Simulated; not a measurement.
Reactions of BGeH$_{7}$OSi, SMILES `BO[SiH2][GeH3]`.

Calculated with an electronic-structure code (gas phase, PBE0-D4/def2-TZVP geometries, no zero-point term in ΔE). CBS: MP2 limit from def2 TZ/QZ plus the TZ coupled-cluster correction, frozen cores. This one scheme is used for every species, atoms too. Functionals use def2-TZVPP. No spin–orbit coupling; open shells (•) take unrestricted orbitals. Spin–orbit coupling would lower the free atoms: a little for B, O, Si; clearly for Ge. For Ge outer-core shells are correlated without core-valence functions, so the limit isn't a true one: a few kJ/mol of doubt a bond, and 10 to 20 or more in all where bonds break to atoms. Scalar relativity is left out up to krypton. Each species was taken in one conformer, which may not be the lowest. Close contacts that the SMILES don't draw, and that count in the energies: S···B 2.17 Å in `BC=S`.

```json
{"reaction": "`BO[SiH2][GeH3]` → `O[SiH2][BH][GeH3]`", "HF/CBS(def2) (kcal/mol)": "45.1", "r2SCAN-D4 (kcal/mol)": "41.6", "ωB97M-V (kcal/mol)": "43.1", "CCSD(T)/CBS(def2) (kcal/mol)": "41.6"}
{"reaction": "`BO[SiH2][GeH3]` → `B[O][GeH3]` + `[SiH2]`", "HF/CBS(def2) (kcal/mol)": "67.3", "r2SCAN-D4 (kcal/mol)": "78.7", "ωB97M-V (kcal/mol)": "71.8", "CCSD(T)/CBS(def2) (kcal/mol)": "73.7"}
{"reaction": "`BO[SiH2][GeH3]` + `C#C` → `C#C[SiH2][GeH3]` + `BO`", "HF/CBS(def2) (kcal/mol)": "12.4", "r2SCAN-D4 (kcal/mol)": "8.3", "ωB97M-V (kcal/mol)": "9.6", "CCSD(T)/CBS(def2) (kcal/mol)": "9.6"}
{"reaction": "`BO[SiH2][GeH3]` + H₂S → `S[SiH2][GeH3]` + `BO`", "HF/CBS(def2) (kcal/mol)": "8.9", "r2SCAN-D4 (kcal/mol)": "3.9", "ωB97M-V (kcal/mol)": "4.9", "CCSD(T)/CBS(def2) (kcal/mol)": "5.0"}
{"reaction": "`BO[SiH2][GeH3]` → `B[O]`• + `[SiH2][GeH3]`•", "HF/CBS(def2) (kcal/mol)": "82.8", "r2SCAN-D4 (kcal/mol)": "95.8", "ωB97M-V (kcal/mol)": "106.2", "CCSD(T)/CBS(def2) (kcal/mol)": "109.2"}
{"reaction": "`BO[SiH2][GeH3]` → B• + Ge• + 7 H• + O• + Si•", "HF/CBS(def2) (kcal/mol)": "648.7", "r2SCAN-D4 (kcal/mol)": "853.5", "ωB97M-V (kcal/mol)": "850.7", "CCSD(T)/CBS(def2) (kcal/mol)": "852.8"}
{"reaction": "`BO[SiH2][GeH3]` + `[SiH3]S` → `BO[SiH2]S[SiH3]` + GeH₄", "HF/CBS(def2) (kcal/mol)": "-15.3", "r2SCAN-D4 (kcal/mol)": "-15.0", "ωB97M-V (kcal/mol)": "-15.4", "CCSD(T)/CBS(def2) (kcal/mol)": "-14.8"}
{"reaction": "`BO[SiH2][GeH3]` + `C=S` → `BC=S` + `O[SiH2][GeH3]`", "HF/CBS(def2) (kcal/mol)": "35.4", "r2SCAN-D4 (kcal/mol)": "22.8", "ωB97M-V (kcal/mol)": "26.4", "CCSD(T)/CBS(def2) (kcal/mol)": "26.8"}
{"reaction": "`BO[SiH2][GeH3]` + NH₃ → `N[SiH2][GeH3]` + `BO`", "HF/CBS(def2) (kcal/mol)": "10.4", "r2SCAN-D4 (kcal/mol)": "8.8", "ωB97M-V (kcal/mol)": "8.7", "CCSD(T)/CBS(def2) (kcal/mol)": "9.4"}
{"reaction": "`BO[SiH2][GeH3]` + NH₃ → `BO[SiH2]N` + GeH₄", "HF/CBS(def2) (kcal/mol)": "-18.6", "r2SCAN-D4 (kcal/mol)": "-12.9", "ωB97M-V (kcal/mol)": "-14.4", "CCSD(T)/CBS(def2) (kcal/mol)": "-13.1"}
```

Largest T1 diagnostic: 0.040, for `B[O]`•, so its coupled-cluster energy is less sure.

Wall times of runs on species here (3 to 12 atoms): PBE0-D4/def2-TZVPP single point (20 runs), 0.25 to 8.5 s each; r2SCAN-D4/def2-TZVPP single point (20 runs), 0.45 to 13 s each; B97M-V/def2-TZVPP single point (18 runs), 0.55 to 22 s each; wB97M-V/def2-TZVPP single point (20 runs), 0.7 to 31 s each; PBE0-D4/def2-TZVP relaxation (20 runs), 0.6 s to 1.7 min each; PBE0-D4/def2-TZVP vibrational analysis (18 runs), 0.9 s to 4.4 min each. They ran on 2 to 4 threads of various AMD EPYC, Arm Neoverse and Intel Xeon processors (where recorded). Some hosts were shared, and the program was a development build.
